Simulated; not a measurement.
Effect of the nuclear size on the lawrencium ion Lr+, [Rn] 5f14 7s2. All-electron calculation, Dirac Kohn-Sham, relativistic LDA (MacDonald-Vosko exchange, VWN5 correlation), spin-unpolarised, spherical densities, finite nucleus; Fermi nuclear charge, rms radius 5.95 fm. Program: a radial shooting solver on a logarithmic mesh with Libxc functionals. The rms radius is varied about that value; shifts are against it.

rms radius (fm)  total energy shift (eV)  density at nucleus (e/bohr^3)  1s1/2 shift (meV)  2s1/2 shift (meV)  5p1/2 shift (meV)  6s1/2 shift (meV)  6p1/2 shift (meV)  7s1/2 shift (meV)  7p1/2 (empty) shift (meV)
4.894                               -351                      1.782e+07            -130000             -24700              -47.0              -88.5              -1.52              -6.83                       2.33
5.4113                              -181                      1.654e+07             -66800             -12700              -24.3              -45.5             -0.792              -3.52                       1.20
5.9465                                 0                      1.542e+07              0.000              0.000              0.000              0.000              0.000              0.000                      0.000
6.1844                              81.7                      1.498e+07              30200               5750               11.0               20.6              0.366               1.59                     -0.540
7.3499                               493                      1.316e+07             182000              34700               67.0                124               2.28               9.58                      -3.25

Slopes of the eigenvalues against <r^2> in GHz/fm^2, as finite differences over the two radii next to the reference (eigenvalue slopes, not the field-shift constants of lines): 1s1/2 2620000, 2s1/2 498000, 5p1/2 953, 6s1/2 1780, 6p1/2 31.2, 7s1/2 138, 7p1/2 (empty) -46.8.

Timing: 5 timed runs behind this took 0.28 to 0.29 s of wall time each (median 0.28 s), on one thread (processor not recorded).
